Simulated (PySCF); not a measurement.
## Core-level binding energies of Ge(vinyl)2Cl2

Compound: Ge(vinyl)2Cl2, C₄H₆Cl₂Ge.
Bonds: Ge1–C2, Ge1–C7, Ge1–Cl12, Ge1–Cl13, C2–C3, C7–C8. Hydrogens: H4 on C2; H5, H6 on C3; H9 on C7; H10, H11 on C8.

Method used: delta-SCF UKS SCAN, pcX-2 on the ionised atom, pcseg-1 elsewhere, spin-free X2C in PySCF 2.14.0. These are vertical core ionisation energies against the vacuum level, from separate self-consistent calculations with and without the core hole.

List the computed XPS lines with their assignment.

```csv
atom(s),bonded to,level,binding energy (eV),2p1/2 (eV),above the level's lowest (eV),count
C2/C7,"C, H and Ge",C 1s,290.68,–,0.00,2
C3/C8,C and 2 H,C 1s,290.85,–,+0.17,2
Cl12/Cl13,Ge,Cl 2p3/2,205.58,207.23,0.00,2
Cl12/Cl13,Ge,Cl 1s,2828.18,–,0.00,2
```

The 2 C 1s values lie within 0.17 eV of each other; Gaussian lines of 0.5 eV full width would blend them into one maximum.

Which effective nuclear charge Zeff reproduces each element's mean 1s value in the hydrogen-like formula E = 13.606 eV × Zeff²?

C (Z = 6): mean 290.8 eV, Zeff = 4.62, Z − Zeff = 1.38; Cl (Z = 17): mean 2828.2 eV, Zeff = 14.42, Z − Zeff = 2.58. Means run over the listed sites, weighted by atom count.

Topologically equivalent atoms share the value of their first member; where this conformer doesn't relate them by symmetry, their own values could differ. Spin–orbit coupling isn't in the SCF: each 2p doublet comes from a relaxed spin-free hole plus a matrix of the shell (mean-field spin–orbit coupling and the ground-state 2p splitting), with 2p3/2 averaged over its two sublevels. 2p1/2 minus 2p3/2 (ligand field included): Cl 1.65 eV. No level of germanium is listed. Geometry: PBE0-D3(BJ)/def2-SVP, one conformer, isolated molecule.

Cost: the PySCF run behind this (13 atoms in its input) took 2.2 min on one thread of Intel Xeon at 2.5 GHz, with a peak memory of 0.69 GiB. The host was shared with other jobs.
